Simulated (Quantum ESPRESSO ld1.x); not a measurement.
Results of a calculation; reference values are marked as such.
All-electron atom: U10+ in [Hg] 6p2.

Level of theory: scalar-relativistic Kohn-Sham, LDA (Slater exchange, Perdew-Zunger correlation), spin-polarised, spherical densities, point nucleus; open shells are filled with parallel spins first (ld1.x of Quantum ESPRESSO 7.5).

Energy parts (eV):
| part | energy |
|---|---|
| total | -760332.8 |
| kinetic | 895295.4 |
| electron-nucleus | -1914220.8 |
| Hartree | 270910.6 |
| exchange-correlation | -12318.0 |

Orbitals (lengths in bohr, moments of r in powers of bohr; r(max) is where P^2 peaks):
[
 {"orbital": "1s up", "occ.": "1", "eigenvalue (eV)": "-116172", "r(max)": "0.0081"},
 {"orbital": "1s down", "occ.": "1", "eigenvalue (eV)": "-116171", "r(max)": "0.0081"},
 {"orbital": "2s up", "occ.": "1", "eigenvalue (eV)": "-21841.8", "r(max)": "0.048"},
 {"orbital": "2s down", "occ.": "1", "eigenvalue (eV)": "-21841.7", "r(max)": "0.048"},
 {"orbital": "2p up", "occ.": "3", "eigenvalue (eV)": "-18165.4", "r(max)": "0.041"},
 {"orbital": "2p down", "occ.": "3", "eigenvalue (eV)": "-18165.3", "r(max)": "0.041"},
 {"orbital": "3s up", "occ.": "1", "eigenvalue (eV)": "-5624.49", "r(max)": "0.136"},
 {"orbital": "3s down", "occ.": "1", "eigenvalue (eV)": "-5624.40", "r(max)": "0.136"},
 {"orbital": "3p up", "occ.": "3", "eigenvalue (eV)": "-4604.63", "r(max)": "0.140"},
 {"orbital": "3p down", "occ.": "3", "eigenvalue (eV)": "-4604.53", "r(max)": "0.140"},
 {"orbital": "3d up", "occ.": "5", "eigenvalue (eV)": "-3721.71", "r(max)": "0.114"},
 {"orbital": "3d down", "occ.": "5", "eigenvalue (eV)": "-3721.62", "r(max)": "0.114"},
 {"orbital": "4s up", "occ.": "1", "eigenvalue (eV)": "-1541.01", "r(max)": "0.305"},
 {"orbital": "4s down", "occ.": "1", "eigenvalue (eV)": "-1540.88", "r(max)": "0.305"},
 {"orbital": "4p up", "occ.": "3", "eigenvalue (eV)": "-1207.82", "r(max)": "0.326"},
 {"orbital": "4p down", "occ.": "3", "eigenvalue (eV)": "-1207.68", "r(max)": "0.326"},
 {"orbital": "4d up", "occ.": "5", "eigenvalue (eV)": "-873.472", "r(max)": "0.328"},
 {"orbital": "4d down", "occ.": "5", "eigenvalue (eV)": "-873.322", "r(max)": "0.328"},
 {"orbital": "4f up", "occ.": "7", "eigenvalue (eV)": "-519.025", "r(max)": "0.284"},
 {"orbital": "4f down", "occ.": "7", "eigenvalue (eV)": "-518.872", "r(max)": "0.284"},
 {"orbital": "5s up", "occ.": "1", "eigenvalue (eV)": "-453.695", "r(max)": "0.633"},
 {"orbital": "5s down", "occ.": "1", "eigenvalue (eV)": "-453.376", "r(max)": "0.633"},
 {"orbital": "5p up", "occ.": "3", "eigenvalue (eV)": "-349.356", "r(max)": "0.702"},
 {"orbital": "5p down", "occ.": "3", "eigenvalue (eV)": "-348.992", "r(max)": "0.702"},
 {"orbital": "5d up", "occ.": "5", "eigenvalue (eV)": "-239.067", "r(max)": "0.791"},
 {"orbital": "5d down", "occ.": "5", "eigenvalue (eV)": "-238.510", "r(max)": "0.785"},
 {"orbital": "6s up", "occ.": "1", "eigenvalue (eV)": "-175.643", "r(max)": "1.28"},
 {"orbital": "6s down", "occ.": "1", "eigenvalue (eV)": "-173.738", "r(max)": "1.28"},
 {"orbital": "6p up", "occ.": "2", "eigenvalue (eV)": "-143.591", "r(max)": "1.47"},
 {"orbital": "6p down", "occ.": "0", "eigenvalue (eV)": "-141.430", "r(max)": "1.45"}
]

The highest occupied level is 6p up at -143.59 eV. For comparison, the ionisation energy in NIST's Atomic Spectra Database is 158 eV (theoretical). In exact Kohn-Sham theory the highest level is minus the ionisation energy; the functional's error, spin-orbit coupling or QED terms that a run lacks, the filling of open shells and the uncertainty of a tabulated value can all part the two. Summed over all electrons, <r^2> = 27.09 bohr^2, which gives a Langevin (diamagnetic) susceptibility term of -21.5 x 10^-6 cm^3/mol. The density falls to 0.001 e/bohr^3 at r = 2.74 bohr. Spin moment in Bohr magnetons: 2.

Beside tabulated values, note that scalar-relativistic runs lack spin-orbit coupling.

Run time: the calculation behind this needed 0.92 s of wall time on one thread (processor not recorded).
